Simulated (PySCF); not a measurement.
All of these have the formula C5H9ClSi2. Method: PySCF, TDDFT CAM-B3LYP/def2-SVPD, vertical, gas phase, core orbitals frozen in the response. Geometries: PBE0-D3(BJ)/def2-SVP; one conformer of each isolated species. Triplets are in the Tamm–Dancoff approximation.

A. `CC#C[SiH2]/C(Cl)=C\[SiH3]`
B. `[SiH3]C[Si]1(Cl)C=CC=C1`
C. `C#C[C@@H]1[SiH2]C[Si@@H]1CCl`
D. `ClC[SiH]1C=C[SiH2]C=C1`

Lowest singlet levels (six at most, fewer where fewer were computed) with oscillator strengths:

1. 4.25 eV (f 0.034); 5.36 eV (f 0.002); 5.75 eV (f 0.014); 6.72 eV (f 0.000); 6.82 eV (f 0.087); 6.99 eV (f 0.001); T1 2.57 eV
2. 6.00 eV (f 0.005); 6.07 eV (f 0.001); 6.37 eV (f 0.039); 6.50 eV (f 0.002); 6.66 eV (f 0.002); 6.76 eV (f 0.010); T1 5.15 eV
3. 5.74 eV (f 0.000); 5.83 eV (f 0.236); 5.95 eV (f 0.004); 6.04 eV (f 0.017); 6.20 eV (f 0.000); 6.35 eV (f 0.000); T1 3.67 eV
4. 5.60 eV (f 0.001); 5.94 eV (f 0.006); 6.23 eV (f 0.000); 6.37 eV (f 0.250); 6.61 eV (f 0.000); 6.74 eV (f 0.048); T1 3.99 eV

Problem. Which spectrum belongs to which structure?

Solution. 1 = B, 2 = C, 3 = A, 4 = D.
- A: S1 at 5.74 eV, HOMO-2→LUMO+1 (63%); Löwdin shares by element: HOMO carbon 53% or more, chlorine 28%, silicon 6% or more; LUMO carbon 57% or more, silicon 20% (atoms not listed hold the other 23%); HOMO -8.88 and LUMO -0.19 eV.
- B: S1 at 4.25 eV, HOMO→LUMO (98%); Löwdin shares by element: HOMO carbon 87% or more; LUMO carbon 73% or more (atoms not listed hold the other 27%); HOMO -8.27 and LUMO -0.82 eV.
- C: S1 at 6.00 eV, HOMO→LUMO (53%), HOMO→LUMO+7 (12%), HOMO→LUMO+4 (10%); Löwdin shares by element: HOMO carbon 73% or more, silicon 7% or more (atoms not listed hold the other 20%); LUMO silicon 27%, chlorine 15%, carbon 8% or more (atoms not listed hold the other 50%); HOMO -8.31 and LUMO 0.60 eV.
- D: S1 at 5.60 eV, HOMO-1→LUMO (45%), HOMO-2→LUMO (41%), HOMO-5→LUMO+1 (8%); Löwdin shares by element: HOMO carbon 33% or more, chlorine 12% (atoms not listed hold the other 55%); LUMO carbon 57% or more (atoms not listed hold the other 43%); HOMO -9.06 and LUMO -0.04 eV; point group Cs, 2 of its 6 listed states under f = 0.0005.
A and D have S1 within 0.14 eV of each other; their strongest listed levels stand at 5.83 eV (f 0.236) and 6.37 eV (f 0.250).

Run times: 4 timed runs behind this (TDDFT CAM-B3LYP/def2-SVPD; inputs of 17 atoms) needed 2.7 to 13 min of wall time each, on one thread of Arm Neoverse N1 or Arm Neoverse V2. The hosts were shared, so the times are rough.
